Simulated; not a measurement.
`O/C(Cl)=N/[SiH3]` + NH₃ → `N/C(O)=N\[SiH3]` + HCl  (substitution at a C–Cl bond)

Isolated molecules relaxed with PBE0-D4/def2-TZVP; ΔE leaves out vibrations. CCSD(T)/CBS adds triple-zeta CCSD(T) − MP2 to the extrapolated MP2 energy (def2 sets, frozen cores). This one scheme is used for every species. Double bonds are as drawn, so ΔE can hold a change between cis and trans. DFT in def2-TZVPP. B3LYP here is the variant with VWN-RPA as its local correlation; programs differ in this. Each species was taken in one conformer, which may not be the lowest.

`O/C(Cl)=N/[SiH3]`:

Cartesian coordinates in Å:
```
O -0.948 -0.538 -2.205
C -0.317 -0.515 -1.034
Cl 0.525 -2.034 -0.827
N -0.331 0.431 -0.229
Si 0.455 0.548 1.312
H -1.399 0.315 -2.281
H -0.076 -0.479 2.245
H 0.168 1.898 1.852
H 1.924 0.375 1.168
```

NH₃:

Cartesian coordinates in Å:
```
N 0.004 0.282 -0.009
H -0.772 -0.101 -0.536
H 0.851 -0.118 -0.394
H -0.082 -0.063 0.939
```

`N/C(O)=N\[SiH3]`:

Z-matrix (Å, degrees):
```
Si
N 1 1.705
H 1 1.503 2 113.2
H 1 1.487 2 110.7 3 -120.3
H 1 1.485 2 109.8 3 119.9
C 2 1.268 1 129.8 3 10.1
O 6 1.347 2 120.9 1 -179.9
N 6 1.355 2 128.9 1 1.7
H 7 0.965 6 105.1 2 -0.3
H 8 1.004 6 118.2 2 -12.5
H 8 1.004 6 118.8 2 -168.1
```

HCl:

```xyz
2

Cl   -0.458    0.260   -0.363
H     0.458   -0.260    0.363
```

```csv
level,ΔE (kJ/mol),difference from CCSD(T)/CBS
PBE-D4,-43.9,3.0
r2SCAN-D4,-49.2,-2.3
PBE0-D4,-53.6,-6.7
B3LYP-D4,-49.4,-2.5
ωB97X-V,-53.7,-6.8
ωB97M-V,-51.6,-4.7
B2PLYP,-48.5,-1.6
PBE,-44.2,2.7
r2SCAN,-49.1,-2.2
PBE0,-53.9,-7.0
B3LYP,-50.2,-3.3
HF/def2-TZVPP,-69.4,-22.5
MP2/def2-TZVPP,-45.1,1.8
SCS-MP2/def2-TZVPP,-45.5,1.4
CCSD/def2-TZVPP,-53.5,-6.6
CCSD(T)/def2-TZVPP,-48.5,-1.6
HF/def2-QZVPP,-69.3,-22.4
MP2/def2-QZVPP,-44.1,2.8
SCS-MP2/def2-QZVPP,-44.8,2.1
HF/CBS(def2),-69.3,-22.4
MP2/CBS(def2),-43.5,3.4
CCSD/CBS(def2),-51.9,-5.0
CCSD(T)/CBS,-46.9,0
```

Largest T1 diagnostic among the species: 0.013.

From PBE to PBE0 (25 % exact exchange), in def2-TZVPP and without D4, ΔE moves by −9.7 kJ/mol. In def2-TZVPP, CCSD(T) changes the Hartree–Fock value by +20.9 kJ/mol (the triples alone add +4.9 kJ/mol) and MP2 changes it by +24.3 kJ/mol.

CCSD(T)/CBS has its own doubt, a few kJ/mol and more with outer-core shells, so smaller differences from it don't rank the levels.

Wall times of runs on species here (2 to 11 atoms): B97M-V/def2-TZVPP single point (3 runs), 0.7 to 8 s each; PBE-D4/def2-TZVPP single point (4 runs), 0.25 to 2.4 s each; r2SCAN-D4/def2-TZVPP single point (4 runs), 0.6 to 4.8 s each; wB97M-V/def2-TZVPP single point (4 runs), 0.8 to 11 s each; PBE0-D4/def2-TZVP relaxation (4 runs), 0.65 to 36 s each; CCSD(T)/def2-TZVPP single point (4 runs), 0.25 s to 2.6 min each. They ran on 2 to 4 threads of AMD EPYC 7R13 or Arm Neoverse V1 (where recorded). Some hosts were shared with other jobs. The program was a development build.
